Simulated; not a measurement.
A nudged elastic band was laid between two geometries of CH$_{5}$F$_{2}$NOSi (11 atoms, charge 0, multiplicity 1).

These are results of RKS B3LYP-D4/def2-SVP, not measurements.

```json
{"movable images": "7", "climbing image": "yes", "spring": "5.0 eV/Å²", "optimiser": "quadratic models (default)", "start path": "through a guess of the saddle point", "force threshold": "0.05 eV/Å", "iteration limit": "60", "end points": "relaxed"}
```

First end point:

```xyz
11
Properties=species:S:1:pos:R:3
N 0.053 -1.929 0.717
C -0.313 -0.580 0.623
F 0.485 0.266 1.431
O -0.163 -0.148 -0.679
Si 0.098 1.423 -1.174
F -1.078 2.366 -0.574
H 1.004 -2.081 0.382
H -0.048 -2.287 1.663
H -1.343 -0.427 0.991
H 1.395 1.965 -0.712
H -0.024 1.376 -2.647
```

Last end point:

```xyz
11
Properties=species:S:1:pos:R:3
N -0.445 -1.191 0.869
C 0.778 -0.144 0.737
F 1.811 -0.986 1.088
O 0.852 -0.056 -0.677
Si 0.068 1.358 -1.075
F -1.510 1.125 -0.657
H -0.303 -2.031 0.281
H -0.551 -1.468 1.848
H -1.289 -0.694 0.559
H 0.557 2.574 -0.399
H 0.097 1.456 -2.555
```

Which bonds break or form, and what moves?

Bonds broken: C2–H9. Bonds formed: N1–H9.

What energy profile does the band end with?

The run converged. The highest image is number 6 of 0 to 8, 3.67 eV above the first end and 1.15 eV above the last; the last end lies 2.52 eV above the first. Neighbouring images differ by up to 3.5 eV, so the band resolves the path poorly. A vibrational analysis at the climbing image gives one clearly imaginary mode, 1557i cm⁻¹: a first-order saddle point. The orbitals stay closed-shell, which can raise the energy where a bond breaks towards radicals; this wasn't checked here.

| image | path coordinate (Å) | energy (eV) | C2–H9 (Å) | N1–H9 (Å) |
| --- | --- | --- | --- | --- |
| 0 | 0.00 | 0.00 | 1.10 | 2.07 |
| 1 | 1.15 | 0.02 | 1.11 | 2.07 |
| 2 | 2.29 | 0.05 | 1.11 | 2.07 |
| 3 | 3.44 | 0.06 | 1.11 | 2.07 |
| 4 | 4.58 | 0.06 | 1.11 | 2.08 |
| 5 | 5.73 | 0.20 | 1.10 | 2.05 |
| 6 | 6.88 | 3.67 | 1.38 | 1.19 |
| 7 | 8.02 | 2.62 | 2.32 | 1.02 |
| 8 | 9.16 | 2.52 | 2.15 | 1.03 |

What is the geometry of the highest image?


```xyz
11
Properties=species:S:1:pos:R:3
N -0.476 -1.518 0.908
C 0.495 -0.202 0.792
F 1.671 -0.645 1.313
O 0.670 0.010 -0.561
Si 0.042 1.432 -1.176
F -1.578 1.286 -1.225
H -0.914 -1.776 0.021
H -0.048 -2.295 1.418
H -0.704 -0.477 1.428
H 0.368 2.600 -0.331
H 0.538 1.525 -2.566
```

The band took 32 iterations and about 22 core-minutes.

Time of the run: 11 min on 2 threads of Arm Neoverse V1 (shared host), peak memory 0.27 GiB.
